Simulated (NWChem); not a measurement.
```csv
,SMILES,formula,geometry optimised at
A,C[SiH2][SiH2]F,CH7FSi2,B3LYP/6-31G* (spherical d)
B,OCB(F)F,CH3BF2O,PBE0/def2-SVP
C,[CH3][AlH2],CH5Al,PBE0/def2-SVP
D,F/C=C\[SiH3],C2H5FSi,PBE0/def2-SVP
```

Task: Rank by vertical ionisation energy (ΔSCF), lowest first, as NWChem gives it at B3LYP/6-31G*. Flexible species stand in one conformer each, which need not be the lowest.

Result: D (9.78 eV), A (10.05 eV), C (10.31 eV), B (10.57 eV)
